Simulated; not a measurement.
`C#[C][Ga]([Cl])[Cl]` + `O=C/C=C\O` → `[Cl][Ga-]1([Cl])[O]C=CC=[O+]1` + `C#C` at 700 K and 1 bar (ligand exchange at a Ga–C bond).

Gas-phase electronic energies from the program, PBE0-D4/def2-TZVP geometries. CCSD(T)/CBS is the MP2 limit (def2-TZVPP, def2-QZVPP) plus CCSD(T) − MP2 in def2-TZVPP, frozen cores. This one scheme is used for every species. For Ga outer-core shells are correlated without core-valence functions, which leaves a few kJ/mol of doubt a bond. Scalar relativity is left out up to krypton. One conformer a species, not always the lowest.

| species | CCSD(T)/CBS energy (Eh) | H − E (kJ/mol) | S (J/(mol·K)) |
| --- | --- | --- | --- |
| `C#[C][Ga]([Cl])[Cl]` | -2920.25663 | 119.2 | 444.6 |
| `O=C/C=C\O` | -266.88308 | 235.0 | 375.8 |
| `[Cl][Ga-]1([Cl])[O]C=CC=[O+]1` | -3109.96110 | 254.7 | 542.9 |
| `C#C` | -77.22717 | 102.1 | 244.4 |

H − E and S are ideal-gas, rigid-rotor, harmonic terms from PBE0-D4/def2-TZVP, for one conformer and one mirror image of each species. 1 Eh = 2625.50 kJ/mol, R = 8.31446 J/(mol·K).

**Question.** By hand: ΔE, ΔH, ΔS and ΔG.

**Answer.** ΔE = (-3109.96110) + (-77.22717) − (-2920.25663) − (-266.88308) = -0.04856 Eh = -127.5 kJ/mol. Δ(H − E) = 254.7 + 102.1 − 119.2 − 235.0 = 2.6, so ΔH = -124.9 kJ/mol. ΔS = 542.9 + 244.4 − 444.6 − 375.8 = -33.1 J/(mol·K). ΔG = -124.9 − 700 × (-33.1)/1000 = -101.7 kJ/mol.

**Question.** By hand: the equilibrium constant, and the temperature at which ΔG would vanish if ΔH and ΔS stayed fixed.

**Answer.** log₁₀ K = −ΔG/(RT ln 10) = 7.6. ΔG = 0 at ΔH/ΔS = 3773 K, far beyond where these terms or the molecules hold.

ΔH outweighs TΔS. A doubt of 5 kJ/mol in ΔE shifts log₁₀ K by 0.4 here. Other conformers and mirror images would add mixing entropy, several J/(mol·K) or more a flexible species. Modes under 60 cm⁻¹, often nearly free rotors, make the harmonic entropy too high. These are equilibria of isolated gas molecules and say nothing of rates. Largest T1 diagnostic: 0.018 (customary marks: 0.02 for closed shells, 0.045 for open ones).

Wall-clock times of runs on species here (4 to 11 atoms): PBE0-D4/def2-TZVPP single point (4 runs), 0.4 to 3.9 s each on 2 to 4 threads, plus one NVIDIA H100 GPU for one of the runs; PBE0-D4/def2-TZVP vibrational analysis (4 runs), 6 s to 3 min each on 2 to 4 threads, plus one NVIDIA H100 GPU for one of the runs. The processor was Arm Neoverse V2 (where recorded). Some hosts and some GPUs were shared, so the times are rough. The program was a development build.
